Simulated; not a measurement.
Values are calculated unless marked as measured or tabulated.
All-electron atom: the germanium ion Ge2+ in [Ar] 3d10 4s2 (the NIST ground configuration).

Level of theory: scalar-relativistic Kohn-Sham, OLYP, spin-polarised, spherical densities, finite nucleus; Fermi nuclear charge, rms radius 4.0742 fm (a radial shooting solver on a logarithmic mesh with Libxc functionals).

Energy parts (hartree):
| part | energy |
|---|---|
| total | -2098.89172 |
| kinetic | 2136.97445 |
| electron-nucleus | -5036.87636 |
| Hartree | 881.02216 |
| exchange-correlation | -80.01197 |

Orbitals (lengths in bohr, moments of r in powers of bohr; r(max) is where P^2 peaks):
orbital  occ.  eigenvalue (hartree)       <r^4>   r(max)     <r^2>
1s          2             -403.5007  0.00002277  0.03073  0.002974
2s          2             -51.19957    0.004687   0.1760   0.05201
2p          6             -44.84548    0.003437   0.1412   0.04133
3s          2              -6.94370      0.3247   0.5424    0.4488
3p          6              -4.99993      0.4188   0.5431    0.4913
3d         10              -1.82246       1.089   0.5029    0.6740
4s          2              -1.06021       29.95    1.672     4.345
4p          0              -0.71731       69.29    1.976     6.514

The highest occupied level is 4s at -28.850 eV. For comparison, the ionisation energy in NIST's Atomic Spectra Database is 34.058 eV (measured). In exact Kohn-Sham theory the highest level is minus the ionisation energy, but local and semilocal functionals leave it too shallow, through self-interaction and a potential that decays too fast; potentials with the right tail come closer. The density falls to 0.001 e/bohr^3 at r = 3.43 bohr. Summed over all electrons, <r^2> = 19.63 bohr^2, which gives a Langevin (diamagnetic) susceptibility term of -15.5 x 10^-6 cm^3/mol. The electron density at the nucleus is 3.207e+04 e/bohr^3 (large components only).

The calculation behind this took 0.17 s of wall time on one thread (processor not recorded).
